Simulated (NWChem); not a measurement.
```tsv
	SMILES	formula	geometry optimised at
A	N[Si@@H](O)CF	CH6FNOSi	B3LYP/6-31G* (spherical d)
B	[Si@@H](O)(CN)F	CH6FNOSi	B3LYP/6-31G* (spherical d)
C	C(=N\C=O)/C#C	C4H3NO	PBE0/def2-SVP
D	N#CC1=CCO1	C4H3NO	PBE0/def2-SVP
```

Q: Rank by dipole moment, lowest first, as NWChem gives it at M06-2X/def2-TZVP. Flexible species stand in one conformer each, which need not be the lowest.

A: A (0.83 D), B (2.09 D), C (2.91 D), D (4.63 D)
